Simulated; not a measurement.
Tc, configuration [Kr] 4d5 5s2. Calculated with a radial shooting solver on a logarithmic mesh with Libxc functionals: scalar-relativistic Kohn-Sham, PBE, spin-polarised, spherical densities, point nucleus; open shells are filled with parallel spins first.

Unscreened Slater integrals over Kohn-Sham orbitals (cm^-1). They are taken over the spin-up orbitals.

integral    value
F0(5s,5s)   61844
F0(5s,4d)   75047
G2(5s,4d)   15072
F0(5s,4p)   78721
G1(5s,4p)  4919.0
F0(5s,4s)   79449
G0(5s,4s)  3146.0
F0(4d,4d)  118460
F2(4d,4d)   58192
F4(4d,4d)   37647
F0(4d,4p)  137440
F2(4d,4p)   65653
G1(4d,4p)   81071
G3(4d,4p)   49217
F0(4d,4s)  141880
G2(4d,4s)   57670
F0(4p,4p)  168100
F2(4p,4p)   88322
F0(4p,4s)  176320
G1(4p,4s)  119500
F0(4s,4s)  186030

Derived for the open shells (J is the average intra-shell exchange parameter used in DFT+U). 4d: Racah B = F2/49 - 5 F4/441 = 760.8 cm^-1, C = 35 F4/441 = 2988 cm^-1, C/B = 3.93, F4/F2 = 0.647, J = (F2 + F4)/14 = 6846 cm^-1.

Time and hardware: the run behind this took 0.43 s on one thread (processor not recorded).
